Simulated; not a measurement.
`CBB(C)[SiH3]` and `CB(C)[SiH3]` differ in one atom or group.

PBE0-D4/def2-TZVP geometries, multiplicity 1. Each molecule was computed in one conformer, which needn't be the lowest.

```csv
property,`CBB(C)[SiH3]`
HOMO energy (PBE/def2-TZVPP) / eV,-5.89
size of the dipole moment (B3LYP/def2-TZVPP) / D,1.23
HOMO–LUMO gap (PBE/def2-TZVPP) / eV,3.42
HOMO energy (B3LYP/def2-TZVPP) / eV,-6.90
HOMO–LUMO gap (B3LYP/def2-TZVPP) / eV,5.20
LUMO energy (B3LYP/def2-TZVPP) / eV,-1.70
```

Problem. Give the same properties after the change, and the shifts. (Best estimate.)

Solution. The calculation gave: 
```json
{"property": "HOMO energy (PBE/def2-TZVPP) / eV", "`CB(C)[SiH3]`": "-6.40", "shift": "-0.51"}
{"property": "size of the dipole moment (B3LYP/def2-TZVPP) / D", "`CB(C)[SiH3]`": "1.36", "shift": "0.13"}
{"property": "HOMO–LUMO gap (PBE/def2-TZVPP) / eV", "`CB(C)[SiH3]`": "4.12", "shift": "0.70"}
{"property": "HOMO energy (B3LYP/def2-TZVPP) / eV", "`CB(C)[SiH3]`": "-7.42", "shift": "-0.52"}
{"property": "HOMO–LUMO gap (B3LYP/def2-TZVPP) / eV", "`CB(C)[SiH3]`": "5.93", "shift": "0.73"}
{"property": "LUMO energy (B3LYP/def2-TZVPP) / eV", "`CB(C)[SiH3]`": "-1.50", "shift": "0.20"}
```

With PBE0 the HOMO falls by 0.53 eV and the LUMO rises by 0.23 eV, so the gap widens by about 0.76 eV. PBE moves the HOMO by -0.51 eV and ωB97M-V by -0.53 eV. Dipoles are sizes alone; their direction can turn.

B3LYP here is the variant with VWN-RPA as its local correlation; programs differ in this.

Positive LUMOs are unbound, so they and the gaps depend on the basis.

Wall times of runs on species here (13 to 15 atoms): PBE0-D4/def2-TZVPP single point (2 runs), 2.2 to 3.9 s each; B97M-V/def2-TZVPP single point, 7 s; wB97M-V/def2-TZVPP single point (2 runs), 9 to 16 s each; PBE0-D4/def2-TZVP relaxation (2 runs), 44 to 78 s each; PBE0-D4/def2-TZVP vibrational analysis, 1.8 min. They ran on 4 threads of Arm Neoverse V2. The hosts were shared with other jobs. The program was a development build.
